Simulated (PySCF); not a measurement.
Here is a job for PySCF: protonated triflic acid, CF3SO2(OH2)+, with one O–H bond stretched to twice its length and all electrons kept paired (a broken-symmetry or triplet state, not tried here, may lie lower).
```python
from pyscf import gto, scf, dft

mol = gto.Mole()
mol.atom = '''
    O    -1.158827   -1.436050    0.611836
    S    -0.688260   -0.123378    0.509018
    O    -1.070127    0.956060    1.311580
    O    -1.456276    0.398058   -1.176182
    C     1.072983    0.023007   -0.214665
    F     1.917282   -0.282278    0.721943
    F     1.186975    1.261129   -0.609567
    F     1.110093   -0.812264   -1.216079
    H    -1.965133   -0.275410   -1.676104
    H    -2.359561    2.137114   -1.273307
'''
mol.basis = 'sto-3g'
mol.charge = 1
mol.spin = 0
mol.verbose = 4
mol.build()

mf = dft.RKS(mol)
mf.xc = 'lda,vwn'
mf.kernel()
```

Question: What does this run give for the HOMO energy, total energy, number of basis functions, nuclear repulsion energy, Mulliken (on the basis functions themselves) charges in atom order?

Answer: 
```json
{
  "HOMO energy": "-9.20 eV",
  "total_energy": "-944.311051 Ha",
  "number_of_basis_functions": "46",
  "nuclear_repulsion_energy": "571.3519 Eh",
  "Mulliken (on the basis functions themselves) charges in atom order": "O1 -0.31, S2 1.05, O3 -0.30, O4 -0.22, C5 0.25, F6 0.02, F7 0.01, F8 0.01, H9 0.26, H10 0.23"
}
```
